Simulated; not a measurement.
Valence configurations of Cf (all share [Rn]). All-electron calculation, Dirac Kohn-Sham, PBE, spin-unpolarised, spherical densities, finite nucleus; open shells fill j = l - 1/2 first; Fermi nuclear charge, rms radius 5.84 fm (estimated from 0.836 A^(1/3) + 0.57 fm). Program: a radial shooting solver on a logarithmic mesh with Libxc functionals. Energies are relative to 5f10 7s2; eigenvalues in eV.

valence,E (eV),e(5f5/2),e(5f7/2),e(6d3/2),e(7p1/2),e(7s1/2)
5f10 7s2,0.000,-4.685,-3.082,-,-,-3.974
5f9.5 6d0.5 7s2,1.374,-6.678,-5.025,-1.573,-,-4.323
5f10 7s1 7p1,2.740,-5.947,-4.340,-,-1.906,-4.723
5f10 6d1 7s1,2.960,-4.281,-2.681,-0.909,-,-3.885
5f9 6d1 7s2,3.456,-8.642,-6.940,-2.059,-,-4.589
5f9 7s2 7p1,4.279,-10.976,-9.266,-,-2.356,-5.682
5f11 7p1,4.716,-2.076,-0.573,-,-1.553,-
5f8 7s2 7p2,13.994,-17.677,-15.861,-,-3.271,-7.215

NIST lists [Rn] 5f10 7s2 as the ground configuration; this level of theory agrees among the configurations tried. The energies are those of spherical spin-averaged densities, not of single terms. No valid solution was reached for [Rn] 5f12; [Rn] 5f11 7s1.

Cost: 10 timed runs behind this (2 unconverged or failed) lasted 0.19 to 2 s of wall time each (median 0.21 s), on one thread (processor not recorded).
